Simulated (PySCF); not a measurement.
PySCF was given this input:
```python
from pyscf import gto, scf, mcscf
import numpy

mol = gto.M(
    atom='''
C     1.69086601   -0.05121762   -1.56686850
Ge    0.00865201    0.36571352   -0.57668089
C    -1.71993330    0.08198224   -1.53356981
O     0.07877682    1.99575383    0.08582386
Br   -0.02061395   -0.86548265    1.35056724
H     1.73765063    0.52013916   -2.48921838
H     2.55234330    0.20136159   -0.95357139
H     1.77121659   -1.95331945   -2.00478816
H    -2.54697198    0.40050202   -0.90378819
H    -1.73999321    0.65594945   -2.45526710
H    -1.85157232   -0.96785692   -1.77513755
H     0.10185139    2.73628737   -0.51288614
''',
    basis='sto-3g',
    verbose=4,
)

mf = scf.RHF(mol)
mf.kernel()
mc = mcscf.CASSCF(mf, 4, 6)
mc.fix_spin_(ss=0.0)
mc.kernel()
occ = numpy.linalg.eigvalsh(mc.fcisolver.make_rdm1(mc.ci, mc.ncas, mc.nelecas))[::-1]
ss = mc.fcisolver.spin_square(mc.ci, mc.ncas, mc.nelecas)[0]
print('natural occupations', occ.round(4), ' <S^2>', round(ss, 4))
```

Task: Estimate the SCF-reference Mulliken (on the basis functions themselves) charges in atom order that CASSCF(6,4)/STO-3G in PySCF returns for this input.

Result: C1 -0.25, Ge2 0.86, C3 -0.34, O4 -0.47, Br5 -0.25, H6 0.05, H7 0.07, H8 -0.03, H9 0.07, H10 0.06, H11 0.07, H12 0.18

Task: Predict the total energy from CASSCF(6,4)/STO-3G.

Result: -4749.1183 Eh

Task: Predict the SCF-reference HOMO energy from CASSCF(6,4)/STO-3G.

Result: -7.97 eV

Task: Estimate the number of basis functions that CASSCF(6,4)/STO-3G returns for this input.

Result: 58
